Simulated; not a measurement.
Reactions of C2H5NOS, SMILES `NCC(O)=S`.

Isolated molecules relaxed with PBE0-D4/def2-TZVP; ΔE leaves out vibrations. CBS: MP2 limit from def2 TZ/QZ plus the TZ coupled-cluster correction, frozen cores. This one scheme is used for every species. Functionals use def2-TZVPP. Elements past krypton have def2 core potentials. For Te outer-core shells are correlated without core-valence functions, which leaves a few kJ/mol of doubt a bond. Each species was taken in one conformer, which may not be the lowest.

| reaction | PBE-D4 (kJ/mol) | ωB97M-V (kJ/mol) | CCSD(T)/CBS(def2) (kJ/mol) |
| --- | --- | --- | --- |
| `NCC(O)=S` + H₂Te → `OC(=S)[TeH]` + CH₃NH₂ | 32 | 51 | 38 |
| `NCC(O)=S` + `BC` → `CBCC(O)=S` + NH₃ | -72 | -68 | -71 |
| `NCC(O)=S` + `OCO` → `NCOCO` + `OC=S` | 74 | 75 | 76 |
| `NCC(O)=S` + `C#CS` → `C#CSCN` + `OC=S` | 17 | 29 | 27 |

Largest T1 diagnostic: 0.018, for `OC=S`.

Wall times of runs on species here: PBE0-D4/def2-TZVP vibrational analysis (8 runs), 1.5 s to 2.4 min each. They ran on 2 to 4 threads of various AMD EPYC, Arm Neoverse and Intel Xeon processors (where recorded). Some shared hosts; development build.
